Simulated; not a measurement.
Reactions of CH7NSSi, SMILES `CN[SiH2]S`.

Isolated molecules relaxed with PBE0-D4/def2-TZVP; ΔE leaves out vibrations. CCSD(T)/CBS is the MP2 limit (def2-TZVPP, def2-QZVPP) plus CCSD(T) − MP2 in def2-TZVPP, frozen cores. This one scheme is used for every species. For Ga, Ge outer-core shells are correlated without core-valence functions, which leaves a few kJ/mol of doubt a bond. Scalar relativity is left out up to krypton. Each species was taken in one conformer, which may not be the lowest. Close contacts that the SMILES don't draw, and that count in the energies: S···Al 2.57 Å in `C=[C]([AlH2])[SiH2]S`.

Q: Order these by ΔE at CCSD(T)/CBS, lowest first. (An estimate is asked.)
A. `CN[SiH2]S` + `[GaH2][GeH3]` → `CN[SiH2][GaH2]` + `[SH][GeH3]`
B. `CN[SiH2]S` → CH₃NH₂ + `[SiH]S`
C. `CN[SiH2]S` + `N=C(N)O` → `CNC(=N)O` + `N[SiH2]S`
D. `CN[SiH2]S` + `O=[C]([AlH2])O[SiH3]` → `CN[SiH2][AlH2]` + `O=C(S)O[SiH3]`
E. `CN[SiH2]S` + `C=N[SiH2]N` → `N[SiH2]S` + `C=N[SiH2]NC`
F. `CN[SiH2]S` + H₂ → `[SiH3]S` + CH₃NH₂
G. `CN[SiH2]S` + `C=[CH][AlH2]` → `C=[C]([AlH2])[SiH2]S` + CH₃NH₂
H. `CN[SiH2]S` → `NCS[SiH3]`

A: C (-16.3 kJ/mol), E (-0.5 kJ/mol), G (+25.1 kJ/mol), F (+37.6 kJ/mol), A (+50.3 kJ/mol), D (+95.6 kJ/mol), H (+105.3 kJ/mol), B (+217.6 kJ/mol).

Largest T1 diagnostic: 0.016, for `[SiH]S`.

Wall times of runs on species here: PBE0-D4/def2-TZVP vibrational analysis (15 runs), 0.15 s to 3.7 min each. They ran on 2 to 4 threads of various AMD EPYC, Arm Neoverse and Intel Xeon processors (where recorded), plus one NVIDIA H100 GPU for one of the runs. Some shared hosts and GPUs; development build.
